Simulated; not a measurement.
All-electron atom: the actinium ion Ac8+ in [Hg] 6p1 (the NIST ground configuration). All-electron calculation, Dirac Kohn-Sham, BLYP, spin-unpolarised, spherical densities, point nucleus; open shells fill j = l - 1/2 first. Program: a radial shooting solver on a logarithmic mesh with Libxc functionals.

Unscreened Slater integrals over Kohn-Sham orbitals (cm^-1). Large and small components are both included. Empty in this configuration: 6p3/2.

\begin{tabular}{lr}
integral & value \\ \hline
F0(6p1/2,6p1/2) & 122240 \\
F0(6p1/2,6s1/2) & 126870 \\
G1(6p1/2,6s1/2) & 87804 \\
F0(6p1/2,5d5/2) & 144000 \\
G3(6p1/2,5d5/2) & 20420 \\
F0(6p1/2,5d3/2) & 144790 \\
G1(6p1/2,5d3/2) & 20735 \\
F0(6p1/2,6p3/2) & 116730 \\
G2(6p1/2,6p3/2) & 61734 \\
F0(6s1/2,6s1/2) & 132320 \\
F0(6s1/2,5d5/2) & 153240 \\
G2(6s1/2,5d5/2) & 29703 \\
F0(6s1/2,5d3/2) & 154190 \\
G2(6s1/2,5d3/2) & 27137 \\
F0(6s1/2,6p3/2) & 120480 \\
G1(6s1/2,6p3/2) & 74358 \\
F0(5d5/2,5d5/2) & 206030 \\
F2(5d5/2,5d5/2) & 109640 \\
F4(5d5/2,5d5/2) & 74652 \\
F0(5d5/2,5d3/2) & 208920 \\
F2(5d5/2,5d3/2) & 111010 \\
G2(5d5/2,5d3/2) & 110730 \\
G4(5d5/2,5d3/2) & 75415 \\
F0(5d5/2,6p3/2) & 134250 \\
F2(5d5/2,6p3/2) & 48648 \\
G1(5d5/2,6p3/2) & 14965 \\
G3(5d5/2,6p3/2) & 14642 \\
F0(5d3/2,5d3/2) & 211980 \\
F2(5d3/2,5d3/2) & 112680 \\
F0(5d3/2,6p3/2) & 134910 \\
F2(5d3/2,6p3/2) & 47535 \\
G1(5d3/2,6p3/2) & 13771 \\
G3(5d3/2,6p3/2) & 13748 \\
F0(6p3/2,6p3/2) & 112210 \\
F2(6p3/2,6p3/2) & 62028 \\
\end{tabular}

Cost: the run behind this needed 0.18 s on one thread of Arm Neoverse V2. The host was shared with other jobs.
